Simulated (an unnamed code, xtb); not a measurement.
One start relaxed at several levels (xtb for GFN2-xTB, else the unnamed code in def2-SVP; the unnamed code runs unrestricted): C3H11Si3 (intended: SMILES C1[SiH]C[SiH2]C[SiH2]1), every atom displaced at random, sigma 0.10 A.

```xyz
17

C      0.2738     0.5775    -1.9440
Si     1.7050    -0.2701    -0.9074
C      1.1648    -1.4559     0.3397
Si     0.1451    -0.8008     1.6086
C     -1.4576    -0.0113     0.7366
Si    -1.0038     1.4940    -0.4853
H     -0.3765    -0.1583    -2.2759
H      0.5838     1.4305    -2.4653
H      2.3982     0.5761    -0.5688
H      0.7006    -2.4564    -0.1669
H      2.0554    -1.8762     0.7354
H      0.7195     0.2888     2.2748
H     -0.4562    -1.5317     2.5052
H     -1.8796    -0.6916     0.3381
H     -2.0861     0.5251     1.5704
H     -0.2679     2.4597     0.0016
H     -2.2182     1.9008    -1.2966
```
Charge 0, spin multiplicity 2.

PBE started from a stationary point reached with GFN2-xTB; B3LYP (VWN5) started from a stationary point reached with GFN2-xTB. Bonds are judged by distance (1.2 times the sum of covalent radii, 1.32 for bridging hydrogen, 1.5 where pieces are held stiffly; atoms across a flat four-ring of two O, N, S or halogen bridges, and doubly bridged s-block atoms, are not joined).

The multiplicity alone is fixed; the levels may sit in different spatial states.

| level | first stationary point | lowering from it (kcal/mol) | final structure | point group | C–Si bonds (Å) | C–H bonds (Å) | Si–H bonds (Å) | lowest mode (cm⁻¹) | rough cost (core-s, shared machine) |
|---|---|---|---|---|---|---|---|---|---|
| GFN2-xTB | minimum | 0.0 | same bonds | Cs | 1.899 to 1.904 | 1.089 to 1.090 | 1.470 to 1.472 | 101 | - |
| PBE | minimum | 0.0 | same bonds | Cs | 1.898 to 1.904 | 1.111 to 1.113 | 1.507 to 1.515 | 109 | 900 (from a pre-relaxed start) |
| B3LYP (VWN5) | minimum | 0.0 | same bonds | Cs | 1.894 to 1.901 | 1.104 to 1.106 | 1.495 to 1.502 | 114 | 2000 (from a pre-relaxed start) |

GFN2-xTB: Another start of this set ends 0.40 kcal/mol lower at this level (C1C[SiH][SiH2][SiH2]C1; C1).
GFN2-xTB: This xTB method has no spin polarisation; the multiplicity only sets the occupations.
PBE, B3LYP (VWN5): At the end point <S²> = 0.75.
